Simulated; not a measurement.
Kinetic energies: the exact non-interacting value of the Kohn-Sham orbitals and orbital-free approximations, in hartree. Species: B2+ [He] 2s1; N4+ [He] 2s1; Tl+ [Hg]. All-electron calculation, non-relativistic Kohn-Sham, exchange-only LDA, spin-polarised, spherical densities, point nucleus. Program: a radial shooting solver on a logarithmic mesh with Libxc functionals. Every spin shell is full or empty, so the densities are truly spherical. Functionals are evaluated on that one density, not self-consistently.

functional,B2+,N4+,Tl+
exact,22.9460,47.7069,18948.3
Thomas-Fermi,20.653,42.962,18077
von Weizsacker,21.802,44.898,6676.2
TF + vW,42.455,87.860,24753
TF + vW/5,25.013,51.942,19412
LC94,23.031,47.860,18952
APBEK,23.021,47.838,18956
revAPBEK,23.212,48.231,18982
Perdew 92,23.080,47.961,18820
Thakkar,23.082,47.958,18799
Pearson,22.039,45.813,18790
LKT,35.836,74.221,21946
PG1,34.145,70.739,21284
DePristo-Kress,22.919,47.656,18910

Timing: 3 timed runs behind this took 0.07 to 0.31 s of wall time each, on one thread (processor not recorded).
